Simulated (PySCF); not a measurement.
C₅H₆N (cation, charge +1), SMILES c1cc[nH+]cc1 (B3LYP/def2-SVP optimised geometry):

```
12

C     -1.328     0.003     0.000
C     -0.649    -1.222     0.000
C      0.738    -1.222     0.000
N      1.400    -0.044     0.000
C      0.779     1.156     0.000
C     -0.607     1.204     0.000
H     -2.421     0.022     0.000
H     -1.186    -2.172     0.000
H      1.344    -2.130     0.000
H      2.421    -0.061     0.000
H      1.415     2.043     0.000
H     -1.112     2.172     0.000
```

Level of theory: B3LYP/def2-TZVP in PySCF.

Q: What are the frontier orbital energies?

A: HOMO-2 -15.69 eV, HOMO-1 -13.96 eV, HOMO -13.14 eV, LUMO -7.22 eV, LUMO+1 -6.25 eV.

On the same geometry PBE/def2-TZVP (PySCF) gives HOMO-2 -14.34 eV, HOMO-1 -13.12 eV, HOMO -12.40 eV, LUMO -7.95 eV, LUMO+1 -7.06 eV.

Meta-Löwdin charges at B3LYP/def2-TZVP: C1 -0.01, C2 -0.09, C3 0.04, N4 -0.06, C5 0.04, C6 -0.09, H7 0.17, H8 0.17, H9 0.17, H10 0.30, H11 0.17, H12 0.17.
